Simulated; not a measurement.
## Two structures, one formula

Two relaxed structures of CH₃BOS, singlet (PBE0-D4/def2-TZVP; forces vanish, vibrations not checked).

A:

```
7
angstrom
B -0.5920 0.4447 -0.1430
C -0.6226 -0.8277 -0.7536
S -0.6229 -2.2503 -1.4162
O 0.7340 0.6589 0.7407
H -1.2961 1.3953 -0.1163
H 0.7772 -0.0182 1.4285
H 1.5151 0.5623 0.1804
```

B:

B1  (-1.173, 0.634, 0.462)
C2  (0.463, -1.002, 0.171)
S3  (1.961, -1.301, -0.551)
O4  (0.041, 0.250, -0.070)
H5  (-1.499, 1.754, 0.215)
H6  (-1.803, -0.140, 1.111)
H7  (2.250, -0.117, -1.162)
(Å)

Basis: def2-TZVPP; cores frozen in the correlated methods. B3LYP uses VWN-RPA correlation.

Question: Which structure is lower at CCSD(T), and by how much? (An estimate is asked for; the value comes from the calculation.)

Answer: By the calculation: B, by 0.362 eV (electronic energy, against the other). By their contacts, A is CH₃BOS ([OH2][BH][C][S]) and B is CH₃BOS ([BH2][O][C][SH]).

All methods give the same order:

| method | E(B) − E(A) (eV) |
| --- | --- |
| PBE-D4 | -0.247 |
| r2SCAN-D4 | -0.329 |
| PBE0-D4 | -0.339 |
| B3LYP-D4 | -0.435 |
| wB97M-V | -0.462 |
| HF | -1.053 |
| MP2 | -0.195 |
| CCSD | -0.457 |
| CCSD(T) | -0.362 |

No T1 diagnostic of these runs exceeds 0.020. The restricted Hartree–Fock reference is unstable towards an unrestricted one at one or more of these structures.

Labels in which every atom is bracketed show which atoms are joined, not bond orders.

For scale, one of the runs: CCSD(T)/def2-TZVPP, 177 basis functions, launched by `dft run in.yaml --threads 2 --pin off --events-out ev --progress --plain --max-ram 4352MiB`. Hardware: 2 CPU threads of an Arm Neoverse V2, shared host. Wall time 41 s; peak host memory 1.6 GiB.
